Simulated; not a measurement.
Reaction (substitution at a C–C bond): `CC(=O)CC=O` + `OB(O)S` → `O=COB(O)S` + acetone

Program: an electronic-structure code. Geometries: PBE0-D4/def2-TZVP. ΔE: electronic, gas phase. CBS: MP2 limit from def2 TZ/QZ plus the TZ coupled-cluster correction, frozen cores. DFT in def2-TZVPP. B3LYP here is the variant with VWN-RPA as its local correlation; programs differ in this. Each species was taken in one conformer, which may not be the lowest.

Task: Is it downhill or uphill in electronic energy at CCSD(T)/CBS, and by how much? (Estimate.)

Result: the program gave: Downhill: ΔE = -8.8 kcal/mol.

Task: What do these levels give: revPBE-D4, B97M-V, r2SCANh-D4, revPBE, B3LYP, HF/def2-QZVPP? (Estimate.)

Result: The calculation gave: revPBE-D4 -9.9, B97M-V -10.8, r2SCANh-D4 -10.8, revPBE -9.4, B3LYP -10.5, HF/def2-QZVPP -10.0 kcal/mol.

Largest T1 diagnostic among the species: 0.015.

Leaving LDA and LC-ωPBE aside and taking each functional with its dispersion term where it has one, the values, not all of them listed here, spread over 1.2 kcal/mol, from CAM-B3LYP-D4 to revPBE-D4. LDA lies −2.7 kcal/mol from PBE without D4. At CCSD(T), def2-SVP lies −3.5 kcal/mol from the extrapolated value and def2-TZVPP −0.6 kcal/mol.

Wall-clock times of runs on species here (7 to 12 atoms): LC-wPBE/def2-TZVPP single point (2 runs), 1.5 to 2.4 s each on 4 threads; PBE0-D4/def2-TZVP vibrational analysis (4 runs), 88 s to 2.3 min each on 2 to 4 threads. They ran on Arm Neoverse V1 or Intel Xeon 6975P-C (where recorded). Some hosts were shared, so the times are rough. The program was a development build.
